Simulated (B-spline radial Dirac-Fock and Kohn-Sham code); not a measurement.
## Ionisation of each subshell: Ru⁵⁺

System: the Ru⁵⁺ ion, [Kr] 4d3, inside a Watson sphere of charge -5 and radius 1.6 Å (a model of the Madelung potential; inside it an electron's potential energy is raised by 45.0 eV); nuclear rms radius 4.4809 fm (A = 102).

The run's input, task.json:

```json
{"items": [{
  "Z": 44,
  "q": 5,
  "cfg": [[1, 0, 2], [2, 0, 2], [2, 1, 6], [3, 0, 2], [3, 1, 6], [3, 2, 10], [4, 0, 2], [4, 1, 6], [4, 2, 3]],
  "A": 102,
  "rrms": 4.4809,
  "watson": [-5, 1.6],
  "do": ["binding"]
}]}
```

Command: `python xray_run.py task.json out`

Level of theory: ΔSCF Dirac-Fock with Breit, self-energy and vacuum polarisation, finite nucleus, configuration average; an atomic code on a B-spline grid. Correlation energy is missing from these numbers. Energies are counted from the vacuum level.

All terms are in eV, carry their sign (relaxation lowers the binding energy) and add up to the binding energy; ⟨r⟩ is the mean radius of the orbital in the initial state.

| subshell | −ε (Koopmans) | relaxation | Breit | QED | binding energy | ⟨r⟩ (bohr) |
| --- | --- | --- | --- | --- | --- | --- |
| 1s | 22277.9 | -56.39 | -42.18 | -21.11 | 22158.2 | 0.033 |
| 2s | 3306.1 | -27.61 | -3.64 | -2.49 | 3272.4 | 0.145 |
| 2p1/2 | 3046.7 | -30.64 | -6.22 | 0.23 | 3010.1 | 0.124 |
| 2p3/2 | 2915.0 | -29.80 | -4.11 | -0.03 | 2881.1 | 0.128 |
| 3s | 638.7 | -8.88 | -0.47 | -0.47 | 628.9 | 0.400 |
| 3p1/2 | 536.7 | -9.17 | -0.86 | 0.05 | 526.7 | 0.394 |
| 3p3/2 | 513.5 | -8.85 | -0.49 | 0.00 | 504.2 | 0.404 |
| 3d3/2 | 334.2 | -9.96 | -0.20 | 0.05 | 324.0 | 0.381 |
| 3d5/2 | 329.7 | -9.83 | -0.05 | 0.03 | 319.9 | 0.384 |
| 4s | 116.9 | -1.53 | -0.07 | -0.08 | 115.2 | 1.000 |
| 4p1/2 | 82.34 | -1.38 | -0.12 | 0.01 | 80.85 | 1.068 |
| 4p3/2 | 78.50 | -1.30 | -0.06 | 0.00 | 77.13 | 1.091 |
| 4d | 30.30 | -0.78 | 0.01 | 0.01 | 29.53 | 1.322 |

For the deepest level, K (1s), the Breit terms make up -0.190 % of the binding energy, QED -0.095 % and orbital relaxation -0.254 %.

Spin-orbit splittings: 2p 129.0 eV, 3p 22.52 eV, 3d 4.17 eV, 4p 3.72 eV.

Values without a named source are computed, but for edge energies of neutral atoms, which are taken from tables.
